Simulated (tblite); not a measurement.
C5H9GeNS.
Numbering: `[N:1]#[C:2][CH2:3][Ge@@H:4]1[CH2:5][CH2:6][S:7][CH2:8]1` (hydrogens: H9, H10 on C3; H11 on Ge4; H12, H13 on C5; H14, H15 on C6; H16, H17 on C8)

Computed with GFN2-xTB (tblite), gas phase: L-BFGS steps from a force-field or distance-geometry start until the largest atomic force falls under 0.01 eV/Å.

Step 0: E = -634.4911 eV
```
atom  x, y, z in Å  |  force x, y, z in eV/Å
N1     -1.7660   -1.8598    1.6464   -0.303   1.920  -2.513
C2     -1.8955   -1.1589    0.7185    0.238  -1.456   1.881
C3     -2.0272   -0.2895   -0.4308   -1.318  -0.522   0.217
Ge4    -0.3591    0.6454   -0.7887    0.196   0.687  -0.849
C5      1.1148   -0.6023   -0.8906    0.384  -0.657  -0.753
C6      1.8241   -0.5507    0.4448    0.364  -0.611   0.212
S7      2.0107    1.1893    1.0008   -0.190  -0.330  -0.130
C8      0.2541    1.5977    0.7876   -0.495   0.680   0.679
H9     -2.8278    0.4573   -0.2350    0.302  -0.525  -0.074
H10    -2.3153   -0.8933   -1.3171    0.052   0.266   0.518
H11    -0.4361    1.5479   -2.0323   -0.160  -0.196   0.239
H12     0.7453   -1.6292   -1.1113    0.517   0.509   0.090
H13     1.7983   -0.2683   -1.6947   -0.172  -0.417   0.305
H14     1.2483   -1.1142    1.2032    0.250   0.373  -0.175
H15     2.8293   -1.0080    0.3617   -0.399   0.409   0.233
H16     0.1189    2.6866    0.6518    0.312  -0.452   0.398
H17    -0.3237    1.2618    1.6760    0.423   0.323  -0.279
```

Step 1: E = -634.3908 eV
```
atom  x, y, z in Å  |  force x, y, z in eV/Å
N1     -1.7704   -1.8323    1.6105    0.964  -4.807   6.407
C2     -1.8921   -1.1797    0.7454   -1.139   5.612  -7.504
C3     -2.0461   -0.2969   -0.4277   -0.317  -0.604   0.662
Ge4    -0.3563    0.6552   -0.8008   -0.054   0.209  -0.341
C5      1.1203   -0.6116   -0.9014    0.234  -0.155  -0.078
C6      1.8293   -0.5594    0.4478   -0.062  -0.182  -0.174
S7      2.0080    1.1846    0.9990   -0.199  -0.267  -0.104
C8      0.2470    1.6074    0.7973   -0.146   0.153   0.173
H9     -2.8235    0.4498   -0.2360   -0.038  -0.303   0.046
H10    -2.3145   -0.8895   -1.3097   -0.089   0.026   0.292
H11    -0.4384    1.5451   -2.0289   -0.145  -0.048   0.055
H12     0.7527   -1.6220   -1.1100    0.344   0.077  -0.035
H13     1.7959   -0.2742   -1.6904    0.097  -0.325   0.013
H14     1.2519   -1.1088    1.2007    0.121   0.192  -0.017
H15     2.8236   -1.0022    0.3650   -0.008   0.207   0.210
H16     0.1233    2.6801    0.6574    0.249   0.003   0.361
H17    -0.3177    1.2664    1.6720    0.189   0.214   0.034
```

Step 2: E = -634.6401 eV
```
atom  x, y, z in Å  |  force x, y, z in eV/Å
N1     -1.7671   -1.8463    1.6293    0.003   0.436  -0.541
C2     -1.8966   -1.1590    0.7174   -0.076  -0.226   0.239
C3     -2.0551   -0.3030   -0.4231   -0.094  -0.059   0.021
Ge4    -0.3555    0.6602   -0.8074   -0.008   0.045  -0.092
C5      1.1236   -0.6161   -0.9060    0.131   0.075   0.201
C6      1.8310   -0.5638    0.4481   -0.234   0.018  -0.294
S7      2.0059    1.1814    0.9977   -0.189  -0.222  -0.101
C8      0.2435    1.6120    0.8020    0.014  -0.095  -0.069
H9     -2.8220    0.4453   -0.2362   -0.213  -0.115   0.064
H10    -2.3147   -0.8879   -1.3053   -0.148  -0.070   0.095
H11    -0.4401    1.5438   -2.0273   -0.160   0.039  -0.071
H12     0.7574   -1.6187   -1.1097    0.246  -0.147  -0.092
H13     1.7954   -0.2782   -1.6886    0.230  -0.263  -0.136
H14     1.2539   -1.1057    1.1996    0.045   0.098   0.056
H15     2.8213   -0.9988    0.3674    0.176   0.111   0.190
H16     0.1264    2.6776    0.6615    0.218   0.233   0.332
H17    -0.3143    1.2694    1.6706    0.060   0.142   0.197
```

Question: Estimate the geometry and energy of step 3. (The exact step hangs on the optimiser's Hessian estimate; all steps are aligned on step 2, rigid shifts and turns removed.)

Answer: E = -634.6558 eV, largest force 0.412 eV/Å
```
atom  x, y, z in Å  |  force x, y, z in eV/Å
N1     -1.7665   -1.8431    1.6258    0.037   0.227  -0.266
C2     -1.8984   -1.1584    0.7156   -0.087  -0.088   0.065
C3     -2.0573   -0.3045   -0.4222   -0.074   0.040  -0.054
Ge4    -0.3556    0.6613   -0.8093   -0.038   0.004  -0.055
C5      1.1258   -0.6155   -0.9037    0.063   0.003  -0.026
C6      1.8279   -0.5639    0.4441   -0.044  -0.034  -0.112
S7      2.0031    1.1780    0.9962   -0.137  -0.164  -0.084
C8      0.2433    1.6111    0.8015   -0.025  -0.002  -0.041
H9     -2.8248    0.4433   -0.2353   -0.206  -0.107   0.060
H10    -2.3168   -0.8887   -1.3035   -0.153  -0.086   0.061
H11    -0.4425    1.5442   -2.0281   -0.156   0.048  -0.084
H12     0.7613   -1.6205   -1.1110    0.241  -0.090  -0.070
H13     1.7986   -0.2823   -1.6903    0.193  -0.252  -0.085
H14     1.2547   -1.1041    1.2003    0.029   0.085   0.034
H15     2.8235   -0.9970    0.3703    0.079   0.139   0.175
H16     0.1297    2.6806    0.6666    0.220   0.145   0.317
H17    -0.3132    1.2716    1.6732    0.059   0.131   0.165
```

The energy changes by -0.0157 eV. The first-order estimate −F·Δx gives -0.0183 eV and the mean of the old and new forces, exact on a quadratic surface, -0.0157 eV. The step makes an angle of 28° with the force vector and moves no atom by more than 0.007 Å.

What follows is the cost of the whole relaxation. Hardware: Arm Neoverse V1, one thread, no GPU, shared host with 32 logical CPUs at a one-minute load of 30. Cost: 0.27 s of wall time.
